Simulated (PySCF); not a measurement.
## Identify the compound

An unknown has the formula C$_{6}$H$_{11}$O$_{2}$P. Its calculated NMR data are:

¹H NMR (600 MHz, computed): δ 3.08 (m, 2H), 2.26 (m, 2H), 1.83 (m, 2H), 1.38 (m, 2H), 1.28 (m, 3H).

¹³C{¹H} NMR (computed): δ 207.1, 38.0 (2C), 31.4 (2C), 16.6.

In vacuum, one averaged value for each set of equivalent atoms, relativity neglected, one conformer. Coordinates at the PBE0-D3(BJ)/def2-SVP level; GIAO B97-2/pcSseg-1 shieldings; PySCF.

References, each an isolated molecule treated in the same way: TMS for ¹H, ¹³C.

Question: What is the structure?

Answer: 
1. 4 carbon signals for 6 carbons: some carbons are equivalent by symmetry or fast rotation.
2. Carbon types of the structure: 1 × C, 4 × CH2, 1 × CH3, which accounts for all hydrogens.
3. δC 207.1: ketone carbonyl carbon; low-lying n→π* states of the double bond to the heteroatom give a large paramagnetic term (-272 ppm).
4. δC 38.0: sp3 CH2 α to a carbonyl; α to the electron-withdrawing carbonyl group.
5. δC 31.4: sp3 CH2 bonded to P.
6. δC 16.6: methyl carbon bonded to P.
7. δH 3.08, 2.26: hydrogen on an sp3 CH2 α to a carbonyl; α to C=O.
8. δH 1.83, 1.38: hydrogen on an sp3 CH2 bonded to P.
9. δH 1.28: hydrogen on a methyl carbon bonded to P.

The compound is `C1P(C)(=O)CCC(=O)C1`.

This is the structure that produced the data.

Splittings by ³¹P in the carbon and heteronuclear signals aren't shown, as no couplings were computed. Shifts are as computed. Against solution values, carbons near 30 ppm lie about +1 ppm off and those near 130 ppm about +2 ppm. Of 1313 compounds with measured shifts, 239 miss one by over three times the rms of a fit or turn the order of signals round; such compounds aren't used in these exercises. No couplings were computed; multiplicities are counted from neighbouring protons, with m where these are inequivalent, close in shift, in a saturated or five-membered ring or joined by F or P, and br s for small geminal =CH2 splittings.

Timing: the B97-2/pcSseg-1 NMR shielding run behind this (20 atoms in its input) needed 37 s on one thread of Arm Neoverse V1, with a peak memory of 1.1 GiB. The host was shared with other jobs, which can slow a run.
